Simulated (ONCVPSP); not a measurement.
Building the ONCV potential for vanadium (PBE, scalar-relativistic).

V, optimised norm-conserving Vanderbilt (ONCV), made with ONCVPSP 4.0.1 (PBE, scalar-relativistic). Core [Ar], reference 3d3 4s2. Waves: 4s: rc 1.45 bohr, ncon 3, nbas 6, qcut 3.6 1/bohr, local; p scattering state at 0.23 Ha: rc 2.15 bohr, ncon 4, nbas 8, qcut 3.8 1/bohr, 3 projectors, debl 1.5 Ha; 3d: rc 1.45 bohr, ncon 4, nbas 8, qcut 8.5 1/bohr, 3 projectors, debl 2.2 Ha. Local part: the s channel. Core correction: none.

All-electron outer shells of the reference configuration (PBE, scalar-relativistic, ld1.x):

```
shell  level (eV)  outermost node (bohr)  outermost maximum (bohr)
   3p      -44.04                   0.35                      0.84
   3d       -5.16                      –                      0.90
   4s       -4.70                   1.17                      2.76
```

(1) Does the generator finish with these settings?

Results:

(1) No. ONCVPSP 4.0.1 stopped with "ERROR pspot: first pseudo wave function has node, program will stop": the optimised pseudo-wave of the first projector has a node, so the radial equation cannot be inverted for a potential. It happened in the s channel.

The ONCVPSP run behind this lasted 0.22 s of wall time on one thread (processor not recorded).
